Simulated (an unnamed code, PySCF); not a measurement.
## Hf2O2(CH3)4 in two programs

Hf2O2(CH3)4 (singlet), relaxed with PySCF 2.14.0, RKS PBE0, Hf def2-SVP with ECP60, O def2-SVP, C def2-SVP, H def2-SVP; non-relativistic Hamiltonian with scalar-relativistic core potentials where named; density fitting; no spin-orbit coupling:

```xyz
20

Hf    0.0000    0.0000    1.4841
Hf    0.0000    0.0000   -1.4835
O     1.2940    0.0066    0.0010
O    -1.2940   -0.0066    0.0010
C    -0.0093    1.8746    2.7116
H    -0.0117    2.8028    2.1134
H    -0.8968    1.9199    3.3721
H     0.8759    1.9262    3.3746
C     0.0093   -1.8746    2.7116
H     0.0117   -2.8028    2.1134
H     0.8968   -1.9199    3.3721
H    -0.8759   -1.9262    3.3746
C    -0.0019    1.8772   -2.7075
H    -0.2486    1.6540   -3.7639
H    -0.7343    2.6284   -2.3607
H     0.9841    2.3783   -2.7118
C     0.0019   -1.8772   -2.7075
H     0.2486   -1.6540   -3.7639
H     0.7343   -2.6284   -2.3607
H    -0.9841   -2.3783   -2.7118
```

There the HOMO–LUMO gap is 6.01 eV. 

The same geometry by the unnamed code (PBE, PAW, a periodic box with 9 Å of vacuum):

```csv
spin-orbit coupling,gap (eV),largest force component (eV/Å)
without,3.86,0.40
```

Problem. What does the run with spin-orbit coupling give?

Solution. gap (eV): 3.87, largest force component (eV/Å): 0.42. It took 54 s on 4 threads of Arm Neoverse V1, on a shared host, peak memory 4.9 GiB.

The spin-orbit runs use fully relativistic datasets of their own, so changes of a few hundredths of an eV needn't come from the coupling.

No frequency check is given that shows the relaxed geometry to be a minimum, and it was reached by following one of several unstable modes of a saddle point.

The two programs differ in functional, so their gaps don't test each other.
